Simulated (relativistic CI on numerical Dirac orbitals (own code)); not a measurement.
Method of calculation: Dirac-Coulomb-Breit CI, separate exchange-only KLI orbitals for each configuration, model QED (radiative potential, 1s self-energy scaled to tabulated hydrogen-like ionisation energies), unscaled Slater integrals (own radial code, finite nucleus).

The strongest absorption lines from the ground level of an ion, among the configurations computed and to levels below about 984 eV (vacuum wavelength in Å, gf): 12.607 (0.48), 15.223 (0.00048), 15.267 (0.042), 15.612 (0.0095), 15.677 (0.64), 15.692 (0.072), 15.887 (0.099), 16.242 (0.00028).

Task: Which ion is it?
A. Db⁴³⁺
B. Md⁴¹⁺
C. Db⁴⁵⁺
D. Nh⁵³⁺

Result: C. Db⁴⁵⁺ has 60 electrons and the ground level 4d10 4f14 1S_0; the strongest line goes to 4d10 4f13 5d 1P°_1. The pattern of lines fixes the number of electrons, and along that sequence the line energies rise steadily with the charge (about as its square where n changes within one kind of shell, about linearly where n is kept but much faster in heavy ions where fine structure, which grows about as Z⁴, sets the gap, and irregularly where shells cross), which fixes Z. Configurations outside the model, such as inner-shell arrays, can give stronger lines. At this charge energies of transitions that change n are usually good to better than 1 %, and those within a shell (Δn = 0) to a few per cent.

LS names give the leading component of a level, which can be under half, so a name can repeat, a term be missing and a line seem to break the LS rules.

The run behind this took 1.7 s (wall time) on one thread (processor not recorded).
